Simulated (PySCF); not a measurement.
# ThO(NH) relaxed at several levels

Computed with PySCF 2.14.0, def2-SVP on the ligands, density fitting, scalar-relativistic core potentials, no spin-orbit coupling, vacuum. Each row is relaxed at its own level from the same template. Distances are means of the shortest metal–ligand contacts, charges and spins Mulliken's.

```json
{"level": "r2SCAN", "basis on the metal": "Stuttgart RSC 1997 with ECP60", "point group": "Cs", "M–O (Å)": "1.897", "M–NH (Å)": "1.993", "charge on M (e)": "0.89", "dipole (D)": "5.95", "HOMO–LUMO gap (eV)": "2.54", "unstable modes (below −25 cm⁻¹)": "not given"}
```

Problem. What does the calculation give for PBE, Stuttgart RSC 1997 with ECP60?

Solution. point group: Cs, M–O (Å): 1.903, M–NH (Å): 1.997, charge on M (e): 0.74, dipole (D): 5.59, HOMO–LUMO gap (eV): 1.90, unstable modes (below −25 cm⁻¹): not given.
```xyz
4

Th    0.7155    0.0401    0.0032
O    -0.5973   -0.0335    1.3786
N    -0.0169   -0.0009   -1.8545
H    -0.6122   -0.0343   -2.6926
```

Moved off a saddle point of the template and relaxed again: PBE, r2SCAN. One start shape was tried for each, so a minimum needn't be the lowest isomer.

Cost: 4 timed runs behind this (inputs of 4 atoms) took 21 s to 2.4 min of wall time each, on 2 threads of Arm Neoverse N1 or Intel Xeon Platinum 8375C (Ice Lake). The hosts were shared with other jobs.
